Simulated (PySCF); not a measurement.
Radial density of Bk⁶⁷⁺ (berkelium, charge +67)

UHF, [Ar] 3d10 4s2, closed-shell 1S. Calculation: PySCF 2.14, in an uncontracted even-tempered set (17 s from 12 bohr⁻², ratio 2.5; 14 p from 15 bohr⁻², ratio 2.5; 7 d from 27 bohr⁻², ratio 2.5; 4 f from 67 bohr⁻², ratio 2.7; 4 g from 100 bohr⁻², ratio 2.7); scalar relativity by spin-free X2C-1e.

```json
{"r (bohr)": "0.0155", "4πr²ρ (e/bohr)": "120.6"}
{"r (bohr)": "0.0261", "4πr²ρ (e/bohr)": "156.8"}
{"r (bohr)": "0.0439", "4πr²ρ (e/bohr)": "183.2"}
{"r (bohr)": "0.0739", "4πr²ρ (e/bohr)": "135.7"}
{"r (bohr)": "0.124", "4πr²ρ (e/bohr)": "157.4"}
{"r (bohr)": "0.209", "4πr²ρ (e/bohr)": "43.82"}
{"r (bohr)": "0.352", "4πr²ρ (e/bohr)": "5.878"}
{"r (bohr)": "0.592", "4πr²ρ (e/bohr)": "0.06726"}
```

Densities and radii are taken from the X2C orbitals without a picture-change correction, which distorts them close to the nucleus.

Spin-orbit coupling, which splits the p, d and f shells strongly at this Z, is absent.
